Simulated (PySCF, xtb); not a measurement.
bifluoride (F₂H), SMILES F.[F-] (of its parts, which are bonded in the computed structure), charge -1, multiplicity 1.

GFN2-xTB run with xtb 6.7.1 at its own geometry gives an orbital gap of 17.44 eV.

The structure is a stationary point at PBE-D3(BJ)/def2-TZVPD.

What does PySCF with B3LYP/def2-TZVPD give? (Estimate from the structure and the level; the computed values follow.)

gap 8.40 eV (levels -2.74 and 5.66 eV).
